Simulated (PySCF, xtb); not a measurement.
B(F)(Me)2(OH2) (C2H8BFO), SMILES CB(C)F.O (of its parts, which are bonded in the computed structure), neutral, multiplicity 1.

xtb with GFN2-xTB at its own geometry gives an orbital gap of 8.00 eV and a dipole moment of 3.77 D.

The structure is a stationary point at B3LYP-D3(BJ)/def2-SVP. The structure was generated by enumeration; whether it is a known compound was not checked.

### Question
What does PBE/def2-TZVP (PySCF) give? (An estimate is asked for; the answer gives what the named calculation found.)

### Answer
gap 5.64 eV (levels -6.49 and -0.85 eV), dipole 2.91 D.
